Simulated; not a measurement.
One change: `N#[C][GeH2][SH]` becomes `[CH3][GaH][GeH2][C]#N`.

PBE0-D4/def2-TZVP geometries, multiplicity 1. Each molecule was computed in one conformer, which needn't be the lowest.

Scalar relativity is left out up to krypton.

```json
{"property": "size of the dipole moment (ωB97M-V/def2-TZVPP) / D", "`N#[C][GeH2][SH]`": "3.42"}
{"property": "HOMO–LUMO gap (PBE0/def2-TZVPP) / eV", "`N#[C][GeH2][SH]`": "7.03"}
{"property": "LUMO energy (PBE0/def2-TZVPP) / eV", "`N#[C][GeH2][SH]`": "-1.04"}
{"property": "HOMO–LUMO gap (B3LYP/def2-TZVPP) / eV", "`N#[C][GeH2][SH]`": "6.54"}
{"property": "LUMO energy (B3LYP/def2-TZVPP) / eV", "`N#[C][GeH2][SH]`": "-1.27"}
{"property": "LUMO energy (PBE/def2-TZVPP) / eV", "`N#[C][GeH2][SH]`": "-1.95"}
```

Q: What does the change do to each property? (Best estimate.)

A: The calculation gave: 
| property | `[CH3][GaH][GeH2][C]#N` | shift |
| --- | --- | --- |
| size of the dipole moment (ωB97M-V/def2-TZVPP) / D | 4.27 | 0.85 |
| HOMO–LUMO gap (PBE0/def2-TZVPP) / eV | 5.62 | -1.41 |
| LUMO energy (PBE0/def2-TZVPP) / eV | -2.25 | -1.21 |
| HOMO–LUMO gap (B3LYP/def2-TZVPP) / eV | 5.16 | -1.38 |
| LUMO energy (B3LYP/def2-TZVPP) / eV | -2.51 | -1.24 |
| LUMO energy (PBE/def2-TZVPP) / eV | -3.02 | -1.07 |

With PBE0 the HOMO rises by 0.20 eV and the LUMO falls by 1.21 eV, so the gap narrows by about 1.41 eV. PBE moves the HOMO by 0.01 eV and ωB97M-V by 0.40 eV. Dipoles are sizes alone; their direction can turn.

B3LYP here is the variant with VWN-RPA as its local correlation; programs differ in this.

Positive LUMOs are unbound, so they and the gaps depend on the basis.

Wall-clock times of runs on species here (7 to 11 atoms): PBE0-D4/def2-TZVPP single point (2 runs), 1.5 to 1.9 s each on 2 threads, plus one NVIDIA H100 GPU for one of the runs; B97M-V/def2-TZVPP single point, 4.2 s on 2 threads; PBE0-D4/def2-TZVP relaxation (2 runs), 15 to 16 s each on 2 threads, plus one NVIDIA H100 GPU for one of the runs; PBE0-D4/def2-TZVP vibrational analysis, 61 s on 2 threads. They ran on AMD EPYC 7R13 or Intel Xeon 6975P-C. The hosts and some GPUs were shared, and the program was a development build.
